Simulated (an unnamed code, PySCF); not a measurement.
This unnamed-code input computes a CCSD(T)/cc-pVDZ energy:

Unnamed-code input:
```yaml
crystal:
  periodic: [false, false, false]
  atoms:
    - {symbol: C, position_ang: [-1.52379418, 0.06130286, 0.07646245]}
    - {symbol: C, position_ang: [-0.32880716, -0.32837335, -0.77946214]}
    - {symbol: C, position_ang: [1.00775955, -0.07716829, -0.13590950]}
    - {symbol: O, position_ang: [1.16751738, 0.39077004, 0.96138732]}
    - {symbol: H, position_ang: [-1.52549417, -0.49086208, 1.01625237]}
    - {symbol: H, position_ang: [-1.49533263, 1.12247111, 0.32386088]}
    - {symbol: H, position_ang: [-2.45717114, -0.14613921, -0.44755506]}
    - {symbol: H, position_ang: [-0.32357628, 0.20529229, -1.73836024]}
    - {symbol: H, position_ang: [-0.35341482, -1.39076380, -1.05338353]}
    - {symbol: H, position_ang: [1.88390076, -0.36072591, -0.75845780]}
basis:
  gaussian:
    orbitals: cc-pVDZ
magnetization: {spin_polarized: false}
correlation: {method: ccsd_t, electrons: outside_noble_gas}
```

**Question.** Write an input for the same energy in PySCF and say what it gives.

**Answer.** 
```python
from pyscf import gto, scf, mp, cc as ccmod

mol = gto.M(
    atom='''
    C    -1.52379418    0.06130286    0.07646245
    C    -0.32880716   -0.32837335   -0.77946214
    C     1.00775955   -0.07716829   -0.13590950
    O     1.16751738    0.39077004    0.96138732
    H    -1.52549417   -0.49086208    1.01625237
    H    -1.49533263    1.12247111    0.32386088
    H    -2.45717114   -0.14613921   -0.44755506
    H    -0.32357628    0.20529229   -1.73836024
    H    -0.35341482   -1.39076380   -1.05338353
    H     1.88390076   -0.36072591   -0.75845780
    ''',
    basis='cc-pvdz',
    charge=0,
    spin=0,
    verbose=4,
)

mf = scf.RHF(mol)
mf.conv_tol = 1e-10
mf.max_cycle = 100
mf.kernel()
mp2 = mp.MP2(mf, frozen=4).run()
cc = ccmod.CCSD(mf, frozen=4)
cc.max_cycle = 100
cc.kernel()
et = cc.ccsd_t()
print(f'E(CCSD(T)) = {cc.e_tot + et:.9f}')
```
It gives -192.62813 Eh, and the unnamed code -192.62813 Eh, a difference of 0.00 mEh.
